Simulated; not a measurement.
The potassium ion K2+, 17 electrons, occupied as [Ne] 3s2 3p3 4s2 (not the ground configuration). Method: scalar-relativistic Kohn-Sham, Wu-Cohen GGA, spin-polarised, spherical densities, finite nucleus; open shells are filled with parallel spins first; Fermi nuclear charge, rms radius 3.4349 fm; computed with a radial shooting solver on a logarithmic mesh with Libxc functionals.

Normalised radial functions P(r) = r R(r), r in bohr:

```
   r/bohr * 3s down, o 3p down (the largest magnitude, 1.03, reaches the edge; | marks zero, & curves that meet)
 0.003923                             o *
 0.004458                             o *
 0.005067                             o *
 0.005805                             o *
 0.006598                             o  *
 0.007499                             o  *
 0.008523                             o  *
 0.009764                             o   *
   0.0111                             o   *
  0.01261                             o    *
  0.01445                             o    *
  0.01642                             o    *
  0.01867                             |o    *
  0.02122                             |o    *
  0.02431                             |o     *
  0.02763                             |o     *
   0.0314                             | o     *
  0.03569                             | o     *
  0.04088                             | o     *
  0.04647                             |  o    *
  0.05281                             |   o  *
  0.06002                             |   o  *
  0.06877                             |    o*
  0.07816                             |    *o
  0.08883                             |  *   o
   0.1018                             |*      o
   0.1157                            *|         o
   0.1315                         *   |          o
   0.1494                      *      |           o
   0.1712                    *        |           o
   0.1946                 *           |            o
   0.2211                *            |            o
   0.2513               *             |           o
   0.2879               *             |          o
   0.3273                 *           |        o
   0.3719                    *        |     o
   0.4261                        *    | o
   0.4843                          o  |*
   0.5505                     o       |      *
   0.6256                o            |            *
   0.7168           o                 |                  *
   0.8146        o                    |                      *
   0.9259     o                       |                         *
    1.052    o                        |                          *
    1.206    o                        |                         *
     1.37      o                      |                      *
    1.557         o                   |                  *
     1.77             o               |             *
    2.028                 o           |         *
    2.305                    o        |     *
     2.62                       o     |   *
    3.001                          o  | *
    3.411                           o |*
    3.877                            o*
    4.406                             &
    5.048                             &
    5.737                             &
    6.521                             &
    7.411                             &
    8.491                             &
     9.65                             &
```

3s down: eigenvalue -66.815 eV, 2 radial nodes at r = 0.107, 0.477 bohr, <r> = 1.19 bohr, 90 % of the charge inside 1.77 bohr. 3p down (empty): eigenvalue -49.097 eV, 1 radial node at r = 0.446 bohr, <r> = 1.28 bohr, 90 % of the charge inside 1.95 bohr.

Time and hardware: the run behind this took 0.13 s of wall time on one thread of Arm Neoverse V2. The host was shared with other jobs, which can slow a run.
